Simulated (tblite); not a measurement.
Record of a relaxation.

C4H9AsOS.
Atom-mapped SMILES: `[CH3:1][AsH:2][CH2:3][C@@H:4]([SH:5])[CH:6]=[O:7]` (hydrogens: H8, H9, H10 on C1; H11 on As2; H12, H13 on C3; H14 on C4; H15 on S5; H16 on C6)

Computed with GFN2-xTB (tblite), gas phase: L-BFGS steps from a force-field or distance-geometry start until the largest atomic force falls under 0.01 eV/Å. 7 of its 143 geometries are shown.

Step 0: E = -619.1256 eV, largest atomic force 3.636 eV/Å
```
atom  x, y, z in Å  |  force x, y, z in eV/Å
C1      2.454    0.752    0.914    0.747  -0.135  -0.569
As2     1.080   -0.641    0.822   -0.759  -1.060   3.394
C3     -0.198   -0.437   -0.603   -0.027  -0.922  -1.480
C4     -1.177    0.700   -0.456    1.009   0.055   0.332
S5     -2.268    0.685   -1.892   -1.010   0.047  -1.491
C6     -2.073    0.560    0.745    0.330  -0.668   0.583
O7     -2.022   -0.360    1.519    0.144   0.160  -0.386
H8      1.925    1.716    1.025    0.434  -0.397   0.058
H9      3.123    0.771    0.047   -0.140   0.284   0.027
H10     3.103    0.529    1.799   -0.708   0.319  -0.553
H11     1.836   -2.013    0.586   -0.043   0.916  -0.830
H12    -0.805   -1.393   -0.653    0.662   0.759   0.170
H13     0.303   -0.335   -1.578   -0.052   0.010  -0.085
H14    -0.667    1.695   -0.418   -0.333  -0.476  -0.102
H15    -1.835   -0.317   -2.776    0.057   0.660   1.153
H16    -2.787    1.363    0.907   -0.312   0.447  -0.220
```

Step 24: E = -620.2007 eV, largest atomic force 0.196 eV/Å
```
atom  x, y, z in Å  |  force x, y, z in eV/Å
C1      2.275    0.664    0.866   -0.028   0.052  -0.015
As2     0.936   -0.769    1.137   -0.107   0.137  -0.078
C3     -0.095   -0.442   -0.559    0.056  -0.006  -0.047
C4     -1.076    0.697   -0.448    0.153  -0.064   0.105
S5     -2.195    0.836   -1.926    0.052   0.005  -0.079
C6     -1.999    0.545    0.726   -0.086  -0.115  -0.073
O7     -1.948   -0.353    1.518    0.002   0.133  -0.050
H8      1.809    1.644    0.977   -0.021   0.001   0.079
H9      2.718    0.611   -0.129    0.032  -0.021   0.090
H10     3.056    0.575    1.623   -0.025   0.027  -0.130
H11     1.812   -1.789    0.463   -0.001  -0.110  -0.055
H12    -0.652   -1.361   -0.778    0.140   0.057   0.002
H13     0.604   -0.232   -1.375   -0.016  -0.134  -0.004
H14    -0.581    1.674   -0.394   -0.016  -0.047   0.028
H15    -1.890   -0.344   -2.471   -0.059   0.046   0.119
H16    -2.781    1.322    0.759   -0.074   0.038   0.110
```

Step 47: E = -620.2853 eV, largest atomic force 0.078 eV/Å
```
atom  x, y, z in Å  |  force x, y, z in eV/Å
C1      2.250    0.703    0.871    0.023   0.040   0.026
As2     0.958   -0.770    1.135    0.057  -0.053   0.009
C3     -0.052   -0.494   -0.559    0.004   0.012  -0.053
C4     -0.998    0.679   -0.467    0.012  -0.027   0.010
S5     -1.928    0.961   -2.039    0.001  -0.009   0.055
C6     -2.009    0.517    0.633   -0.023  -0.051  -0.043
O7     -1.991   -0.377    1.431    0.029   0.029  -0.006
H8      1.775    1.658    1.096   -0.014   0.035  -0.005
H9      2.648    0.732   -0.143   -0.073  -0.008  -0.008
H10     3.084    0.585    1.560    0.010  -0.014   0.033
H11     1.869   -1.781    0.473   -0.034  -0.027   0.032
H12    -0.631   -1.401   -0.761    0.040   0.017   0.009
H13     0.653   -0.343   -1.379   -0.019   0.011  -0.041
H14    -0.467    1.627   -0.315   -0.029  -0.031  -0.031
H15    -2.357   -0.294   -2.176   -0.010   0.036   0.035
H16    -2.813    1.275    0.629    0.025   0.040  -0.019
```

Step 71: E = -620.2973 eV, largest atomic force 0.054 eV/Å
```
atom  x, y, z in Å  |  force x, y, z in eV/Å
C1      2.208    0.719    0.898   -0.005  -0.002   0.011
As2     0.954   -0.794    1.136   -0.009   0.026   0.002
C3     -0.018   -0.524   -0.588   -0.001   0.011  -0.009
C4     -0.961    0.651   -0.502    0.028  -0.011   0.034
S5     -1.920    0.949   -2.051   -0.009  -0.053   0.006
C6     -1.965    0.520    0.608    0.021   0.009  -0.009
O7     -1.963   -0.367    1.414   -0.001   0.022  -0.023
H8      1.728    1.656    1.182   -0.026  -0.015   0.021
H9      2.549    0.801   -0.133    0.001  -0.015  -0.001
H10     3.074    0.586    1.544    0.007  -0.002   0.006
H11     1.895   -1.798    0.509    0.012   0.014  -0.025
H12    -0.585   -1.433   -0.808    0.000   0.020   0.002
H13     0.706   -0.364   -1.390   -0.033  -0.009  -0.026
H14    -0.420    1.596   -0.373   -0.006  -0.009   0.007
H15    -2.547   -0.228   -2.061    0.013   0.010   0.005
H16    -2.742    1.306    0.604    0.009   0.004   0.000
```

Step 95: E = -620.3175 eV, largest atomic force 0.043 eV/Å
```
atom  x, y, z in Å  |  force x, y, z in eV/Å
C1      2.030    0.719    1.038   -0.003  -0.004   0.007
As2     0.954   -0.937    1.020    0.020  -0.016  -0.009
C3      0.009   -0.581   -0.703    0.006  -0.016   0.003
C4     -0.873    0.638   -0.615   -0.001  -0.003  -0.026
S5     -2.067    0.768   -2.022    0.003   0.025  -0.001
C6     -1.747    0.671    0.598   -0.005  -0.007   0.017
O7     -1.821   -0.219    1.399    0.024  -0.004   0.035
H8      1.458    1.527    1.496   -0.001  -0.006   0.006
H9      2.329    1.022    0.036    0.001  -0.026   0.002
H10     2.925    0.560    1.639   -0.011   0.028   0.006
H11     2.029   -1.741    0.315   -0.001   0.016   0.013
H12    -0.603   -1.460   -0.923   -0.008  -0.008  -0.008
H13     0.735   -0.461   -1.510   -0.019   0.009  -0.015
H14    -0.308    1.573   -0.678    0.031   0.003  -0.022
H15    -2.690   -0.384   -1.777   -0.001   0.003  -0.002
H16    -2.367    1.581    0.677   -0.034   0.007  -0.007
```

Step 118: E = -620.3284 eV, largest atomic force 0.030 eV/Å
```
atom  x, y, z in Å  |  force x, y, z in eV/Å
C1      1.919    0.707    1.099    0.003  -0.002  -0.005
As2     0.987   -1.023    0.943   -0.004  -0.017   0.024
C3      0.003   -0.635   -0.757    0.005  -0.004   0.007
C4     -0.839    0.614   -0.660    0.000  -0.004   0.006
S5     -2.093    0.746   -2.010   -0.001   0.021  -0.013
C6     -1.623    0.736    0.610   -0.003   0.002  -0.004
O7     -1.585   -0.056    1.510    0.005  -0.004  -0.007
H8      1.264    1.446    1.562   -0.006  -0.005  -0.004
H9      2.248    1.076    0.128    0.004   0.006   0.002
H10     2.792    0.586    1.740    0.000   0.018  -0.002
H11     2.144   -1.669    0.203   -0.003  -0.001  -0.010
H12    -0.641   -1.496   -0.962    0.000   0.006   0.008
H13     0.706   -0.538   -1.588   -0.001  -0.001  -0.004
H14    -0.242    1.523   -0.788    0.001  -0.004   0.000
H15    -2.760   -0.359   -1.682   -0.008  -0.008  -0.005
H16    -2.288    1.619    0.639    0.009  -0.001   0.008
```

Step 142: E = -620.3296 eV, largest atomic force 0.009 eV/Å
```
atom  x, y, z in Å  |  force x, y, z in eV/Å
C1      1.907    0.716    1.086    0.005  -0.004  -0.002
As2     0.998   -1.029    0.944   -0.005   0.005   0.005
C3     -0.004   -0.651   -0.749   -0.002   0.000  -0.004
C4     -0.830    0.608   -0.647   -0.001   0.002  -0.004
S5     -2.067    0.781   -2.010    0.000  -0.005   0.002
C6     -1.617    0.724    0.621    0.003  -0.001   0.001
O7     -1.587   -0.079    1.512    0.002  -0.001  -0.003
H8      1.232    1.450    1.527    0.001   0.002   0.000
H9      2.244    1.075    0.114   -0.007   0.003  -0.001
H10     2.772    0.623    1.741   -0.002  -0.001   0.004
H11     2.157   -1.663    0.197   -0.002  -0.001  -0.004
H12    -0.663   -1.505   -0.936    0.001  -0.002   0.006
H13     0.687   -0.570   -1.590    0.000   0.000   0.000
H14    -0.219    1.509   -0.760    0.003   0.001  -0.001
H15    -2.747   -0.329   -1.722    0.004   0.006   0.001
H16    -2.270    1.615    0.661   -0.001  -0.005   0.001
```

Question: Summarise the path.

Answer: The energy falls by 27.77 kcal/mol from step 0 to step 142; nine tenths of that is first reached at step 26. It falls at every step. The largest force goes from 3.636 to 0.009 eV/Å. Among the bonds As2–C3 changes most, from 1.924 to 2.003 Å; the atoms move by 0.639 Å rms after alignment.

Question: Follow the three bonds and two angles with the largest change from start to end.

Answer: 
```csv
step,E above end (kcal/mol),largest force (eV/Å),As2–C3 (Å),S5–H15 (Å),As2–H11 (Å),C1–As2–C3 (°),C3–As2–H11 (°)
0,27.77,3.636,1.924,1.404,1.585,115.2,107.3
6,8.30,0.633,2.034,1.349,1.517,104.5,95.1
12,4.94,0.219,2.011,1.328,1.512,104.7,90.1
19,3.88,0.216,1.994,1.330,1.518,100.5,89.8
25,2.83,0.226,2.012,1.332,1.502,95.8,91.8
31,2.37,0.119,1.996,1.331,1.519,94.4,92.4
37,1.89,0.141,1.989,1.332,1.518,95.3,90.4
43,1.44,0.167,1.993,1.337,1.504,95.5,90.0
49,0.98,0.085,1.998,1.333,1.510,96.7,91.4
56,0.86,0.037,1.996,1.331,1.515,96.2,91.8
62,0.81,0.044,1.995,1.332,1.509,95.8,91.8
68,0.77,0.046,1.996,1.330,1.513,96.1,91.8
74,0.71,0.051,1.999,1.333,1.514,96.1,92.0
80,0.63,0.067,1.998,1.334,1.509,96.2,92.3
86,0.41,0.115,1.995,1.327,1.512,96.9,92.1
93,0.30,0.054,1.999,1.331,1.517,96.7,91.7
99,0.24,0.059,1.999,1.333,1.512,96.6,91.9
105,0.15,0.071,2.003,1.336,1.518,97.2,92.1
111,0.07,0.063,2.006,1.334,1.518,97.8,92.3
117,0.03,0.020,2.003,1.332,1.518,97.4,92.5
123,0.02,0.020,2.003,1.333,1.518,97.3,92.2
130,0.01,0.019,2.003,1.333,1.518,97.3,92.3
136,0.00,0.013,2.003,1.333,1.518,97.2,92.4
142,0.00,0.009,2.003,1.333,1.518,97.2,92.6
```

The cost below is that of the whole relaxation. On one thread of an Arm Neoverse V1, shared host with 64 logical CPUs at a one-minute load of 31, this took 1.0 s wall.
